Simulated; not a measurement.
The moscovium ion Mc1.5+, 113.5 electrons, occupied as [Rn] 5f14 6d10 7p(up 1.5, down 1.5) 7s(up 0.5, down 0) (fractional occupations, a model configuration). Method: scalar-relativistic Kohn-Sham, r2SCAN, spin-polarised, spherical densities, finite nucleus; meta-GGA in the generalised Kohn-Sham scheme; Fermi nuclear charge, rms radius 6.1 fm (estimated from 0.836 A^(1/3) + 0.57 fm); computed with a radial shooting solver on a logarithmic mesh with Libxc functionals.

Normalised radial functions P(r) = r R(r), r in bohr:

r	7p down
0.001546	0.0048
0.0018	0.0059
0.002112	0.0075
0.002478	0.0095
0.002908	0.0119
0.003386	0.0147
0.003973	0.0184
0.004662	0.0228
0.005428	0.0278
0.00637	0.0340
0.007475	0.0412
0.008772	0.0493
0.01021	0.0576
0.01198	0.0667
0.01406	0.0753
0.01637	0.0821
0.01921	0.0865
0.02255	0.0863
0.02646	0.0793
0.0308	0.0649
0.03615	0.0403
0.04242	0.0065
0.04938	-0.0316
0.05795	-0.0722
0.068	-0.1042
0.0798	-0.1167
0.0929	-0.1017
0.109	-0.0541
0.1279	0.0189
0.1489	0.0937
0.1748	0.1492
0.2051	0.1519
0.2407	0.0881
0.2802	-0.0208
0.3288	-0.1438
0.3859	-0.2172
0.4492	-0.1987
0.5272	-0.0800
0.6187	0.0986
0.726	0.2626
0.8452	0.3388
0.9918	0.2961
1.164	0.1337
1.355	-0.0903
1.59	-0.3387
1.866	-0.5436
2.19	-0.6667
2.549	-0.6939
2.992	-0.6361
3.511	-0.5150
4.087	-0.3737
4.796	-0.2323
5.628	-0.1235
6.605	-0.0552
7.689	-0.0215
9.023	-0.0064

7p down: eigenvalue -15.537 eV, 5 radial nodes at r = 0.0436, 0.123, 0.273, 0.568, 1.28 bohr, <r> = 2.83 bohr, 90 % of the charge inside 4.08 bohr.

The run behind this took 0.35 s of wall time on one thread (processor not recorded).
